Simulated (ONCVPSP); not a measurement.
Configuration tests for U (ONCV)

U (Z = 92), optimised norm-conserving Vanderbilt (ONCV), made with ONCVPSP 4.0.1 (PBE, scalar-relativistic). Core [Xe] 4f14 5d10, reference 5f3 6s2 6p6 6d1 7s1.5 7p0.5. Waves: 6s+7s: rc 2.35 bohr, ncon 4, nbas 8, qcut 4 1/bohr, 2 projectors; 6p+7p: rc 2.75 bohr, ncon 5, nbas 9, qcut 6.3 1/bohr, 2 projectors; 6d: rc 3.60 bohr, ncon 4, nbas 8, qcut 3.8 1/bohr, 2 projectors, debl 2.1 Ha; 5f: rc 1.40 bohr, ncon 4, nbas 8, qcut 8.5 1/bohr, 1 projector. Local part: polynomial inside 0.90 bohr (lpopt 1, dvloc0 0 Ha). Core correction: none.

Energies are relative to the spin-unpolarised reference configuration 5f3 6s2 6p6 6d1 7s1.5 7p0.5; without spin polarisation the order of configurations can differ from experiment.

```json
{"valence configuration": "5f3 6s2 6p6 6d1 7s2 7p0", "charge": "0", "ΔE all-electron (eV)": "-1.567", "error AE − PS (meV)": "+0.8"}
{"valence configuration": "5f4 6s2 6p6 6d0 7s1 7p0", "charge": "+1", "ΔE all-electron (eV)": "4.532", "error AE − PS (meV)": "-50"}
```

(1) What are ΔE and the potential's error for 5f3 6s2 6p6 6d1 7s1 7p0?

(2) What are ΔE and the potential's error for 5f3 6s2 6p6 6d1 7s0 7p0?

Levels in the configuration 5f4 6s2 6p6 6d0 7s1 7p0:

```json
{"level": "5f", "all-electron (eV)": "-6.596", "pseudo (eV)": "-6.607"}
{"level": "6s", "all-electron (eV)": "-51.225", "pseudo (eV)": "-50.998"}
{"level": "6p", "all-electron (eV)": "-27.222", "pseudo (eV)": "-27.223"}
{"level": "7s", "all-electron (eV)": "-8.702", "pseudo (eV)": "-8.684"}
```

Note: ghosts flagged at negative energy: s at -288.0 eV, p at -152.6 eV; GHOST(+) flagged for d at 12.1 eV. A true bound ghost makes a file unfit for plane-wave use.

Answers

(1) ΔE = 5.140 eV all-electron; the error (AE − PS) is -3.0 meV.

(2) ΔE = 17.188 eV all-electron; the error (AE − PS) is -9.6 meV.

Time and hardware: the ONCVPSP run behind this took 4.9 s (wall time) on one thread (processor not recorded).
